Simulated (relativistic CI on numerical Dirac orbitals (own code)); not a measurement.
# One change at a time: Mt LXXIII

Base calculation: Dirac-Coulomb-Breit CI, KLI orbitals optimised for each configuration, model QED (radiative potential, 1s self-energy scaled to tabulated hydrogen-like ionisation energies), unscaled Slater integrals.

Configuration list (outside the closed core [Ar] 3d10): 4s2 4p6 4d, 4s2 4p6 4f, 4s2 4p5 4d2, 4s2 4p5 4d 4f, 4s 4p6 4d2, 4s 4p6 4d 4f, 4s2 4p6 5s, 4s2 4p6 5p, 4p6 4d3, 4p5 4d4, 4p5 4d3 4f, 4s 4p6 4f2, 4s 4p5 4f3, 4p6 4f3. Double excitations out of closed p, d and f shells are left out; levels of such configurations are missing from the list, as are those of other unlisted configurations, and high levels can miss mixing partners.

Variants: (1) P86 correlation estimate; (2) QED terms removed; (3) one mean potential for all configurations. Shifts of the energy above 4s2 4p6 4d 2D_3/2, in eV, for the lowest level and the first level of each name with at least 55 % of one term (blank where a level changes its place among those of its configuration and J or its character, or is not in the variant):

```tsv
Level	Base	Δ(1)	Δ(2)	Δ(3)
4s2 4p6 4d 2D_3/2	0.000	0.000	0.000	0.000
4s2 4p6 4d 2D_5/2	143.159	+0.001	-0.260	+0.002
4s2 4p5 4d2 4D°_1/2	292.246	+0.234	+1.683	-0.267
4s2 4p5 4d2 4G°_9/2	430.436	+0.234	+1.430	-0.264
4s2 4p5 4d2 2H°_11/2	438.365	+0.234	+1.429	-0.265
4s2 4p5 4d2 2G°_9/2	452.380	+0.234	+1.428	-0.266
4s2 4p5 4d2 2P°_1/2	483.723	+0.234	+1.435	-0.270
4s2 4p6 4f 2F°_5/2	512.701	+1.321	+0.664	-0.350
4s2 4p6 4f 2F°_7/2	530.859	+1.882	+0.085	-0.386
4s2 4p5 4d2 4G°_11/2	572.783	+0.235	+1.170	-0.261
4s2 4p5 4d 4f 4G_5/2	757.032	+2.295	+1.805	-0.643
4s2 4p5 4d 4f 4D_1/2	774.808	+2.295	+1.805	-0.646
```

At this charge energies of transitions that change n are usually good to better than 1 %, and those within a shell (Δn = 0) to a few per cent.

Ionisation energy from the two ground configurations alone: base 5453.6 eV; P86 correlation estimate 5455.6 eV. The NIST ASD value (theoretical) is 5450 eV.

LS names give the leading component of a level, which can be under half, so a name can repeat, a term be missing and a line seem to break the LS rules.

Time and hardware: 4 timed runs behind this took 1.2 to 1.5 s of wall time each, on one thread of Arm Neoverse V2. The hosts were shared with other jobs.
